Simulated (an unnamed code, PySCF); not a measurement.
Energy difference R1 → P1, each structure at its B3LYP-D3(BJ)/def2-TZVP stationary point, reached from a drawn start; harmonic modes at that level show minima.
R1, CH2F2 (SMILES FCF) (charge 0, multiplicity 1):
```xyz
5

F     -1.08344    -0.74665    -0.06749
C     -0.00234     0.07791     0.00857
F      1.12664    -0.67727    -0.08921
H     -0.00835     0.57359     0.98079
H     -0.03241     0.77242    -0.83267
```
P1, CH2F2 (SMILES F.[CH]F) (charge 0, multiplicity 1, Z-matrix in Å and degrees):
```
C
F 1 1.2940
H 1 1.1140 2 104.53
H 1 1.8047 3 133.21 2 -179.99
F 4 0.9568 3 161.92 1 -179.97
```

P less R. No zero-point or thermal terms. One arrangement of each flexible species, with no search for the lowest. No counterpoise correction.

Cores are frozen in the correlated methods. CBS: X⁻³ extrapolation of the correlation energy, Hartree–Fock from the larger set.

Programs: unnamed code (Gaussian basis) for Hartree–Fock, density functionals and correlated methods; PySCF for the D3/D4 terms. All values are computed, each at the level named.

```tsv
level	reaction energy (kcal/mol)
revPBE/def2-TZVPPD	72.07
r2SCAN-D4/def2-TZVPPD	78.48
B3LYP-D3(BJ)/def2-TZVPPD	73.23
BHLYP-D3(BJ)/def2-TZVPPD	75.49
MP2/aug-cc-pVDZ	74.39
MP2/CBS(aug-cc-pVTZ, aug-cc-pVQZ)	77.10
SCS-MP2/aug-cc-pVQZ	…
CCSD(T)/aug-cc-pVDZ	…
CCSD(T)/aug-cc-pVTZ	…
```

**Question.** Some entries are withheld; supply them.

**Answer.** 
- SCS-MP2/aug-cc-pVQZ, reaction energy (kcal/mol): 75.18
- CCSD(T)/aug-cc-pVDZ, reaction energy (kcal/mol): 70.59
- CCSD(T)/aug-cc-pVTZ, reaction energy (kcal/mol): 72.96

The unnamed code is an electronic-structure program.
